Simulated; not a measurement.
Species: Si$_{2}$H$_{3}$, charge 1, singlet. A triplet may lie lower; no result for it is given here. Si2H3+ (parent SMILES [SiH3][Si], singlet).
B3LYP-D3(BJ)/def2-TZVP minimum from the program:
```xyz
5

Si     1.3569    -0.0015    -0.0415
Si    -1.0518     0.0011     0.0322
H     -1.4316     1.4029    -0.2563
H     -1.3828    -0.4394     1.4065
H     -1.4576    -0.9589    -1.0196
```
Charge +1, spin multiplicity 1.

Total energies in aug-cc-pV(T+d)Z, 10 correlated electrons, 10 frozen orbitals. Open shells are spin-unrestricted; no spin-orbit coupling. Cores are frozen in correlated methods. No relativity. The restricted determinant of H3Si2+ (parent SMILES [Si][SiH3], singlet) is unstable towards broken spin symmetry. The UCCSD(T) row starts from the broken-symmetry determinant (-579.29449 Eh, ⟨S²⟩ = 0.48), all other rows from the restricted one. The spin of H3Si2+ (parent SMILES [Si][SiH3], singlet) was assumed.

| method | program | energy (Eh) | minus CCSDT(Q) (mEh) |
|---|---|---|---|
| HF | unnamed code | -579.29004 | 246.15 |
| MP2 | unnamed code | -579.48274 | 53.44 |
| CCSD | unnamed code | -579.52655 | 9.63 |
| CCSD(T) | unnamed code | -579.53436 | 1.82 |
| UCCSD(T) | unnamed code | -579.53424 | 1.95 |
| CCSDT(Q) | unnamed code | -579.53618 | 0.00 |

Rough core times of the program's runs on a shared machine: CCSD(T) 20 s, UCCSD(T) 5 min, CCSDT(Q) 40 min.
